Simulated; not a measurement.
Program: an electronic-structure code.

Input file:

```yaml
crystal:
  lattice:
    - [7.184205, 0.0, 0.0]
    - [3.592102, 6.221704, 0.0]
    - [0.0, 0.0, 18.865879]
  atoms:
    - { symbol: Th, position: [0.1666667, 0.1666667, 0.0530057] }
    - { symbol: Th, position: [0.6666667, 0.1666667, 0.0530057] }
    - { symbol: Th, position: [0.1666667, 0.6666667, 0.0530057] }
    - { symbol: Th, position: [0.6666667, 0.6666667, 0.0530057] }
    - { symbol: Th, position: [-0.1666667, 0.3333333, 0.2084684] }
    - { symbol: Th, position: [0.3333333, 0.3333333, 0.2084684] }
    - { symbol: Th, position: [-0.1666667, 0.8333333, 0.2084684] }
    - { symbol: Th, position: [0.3333333, 0.8333333, 0.2084684] }
    - { symbol: Th, position: [0.0, 0.0, 0.363931] }
    - { symbol: Th, position: [0.5, 0.0, 0.363931] }
    - { symbol: Th, position: [0.0, 0.5, 0.363931] }
    - { symbol: Th, position: [0.5, 0.5, 0.363931] }
    - { symbol: "N", position: [0.846705, 0.8275489, 0.5727224] }
    - { symbol: H, position: [0.7392875, 0.820052, 0.6045259] }
    - { symbol: H, position: [0.9541226, 0.8350458, 0.6045259] }
basis:
  ecutwfc: 420.0
kpoints:
  mp_grid: { grid: [2, 2, 1] }
hamiltonian:
  xc: pbesol
scf:
  occupations: { method: fermi_dirac, width: 0.15 }
  lower_state_search: "off"
  max_iter: 72
md:
  timestep: 0.75
  n_steps: 25
  ensemble: nvt_langevin
  initial_velocities: zero
  seed: 867124
  initial_site_velocities:
    - { site: 12, velocity: [0.007054, 0.0, -0.008407] }
    - { site: 13, velocity: [0.007054, 0.0, -0.008407] }
    - { site: 14, velocity: [0.007054, 0.0, -0.008407] }
  constraints: [{ sites: [0, 1, 2, 3] }]
  temperature_schedule: [{ n_steps: 500, end_temperature: 100.0 }]
```

Command:

```bash
$ dft run input.yaml --threads 2 --pin off --max-ram 5120MiB --backend cpu --events-out ev --progress --plain --runs-dir out
```

**Question.** Does this input run?

**Answer.** The program refused the input.

```
Error: 2 input errors — fix all and re-run
  1. invalid value for `md.temperature`: is required — the nvt_* ensembles, npt_langevin and the maxwell_boltzmann velocity draw need a target temperature in K
  2. invalid value for `md.initial_site_velocities`: a typed velocity only applies to ensemble: nve — a thermostat acts on every atom and takes it away within about 1/md.friction (nvt_langevin, npt_langevin) or a few md.nose_hoover.tau (nvt_nose_hoover); run nve, or drop the list
```

The PBEsol dynamics run behind this (15 atoms in its input) lasted 0.03 s of wall time on 2 threads of Intel Xeon Platinum 8488C (Sapphire Rapids). The host was shared, so the time is rough. The program was a development build.
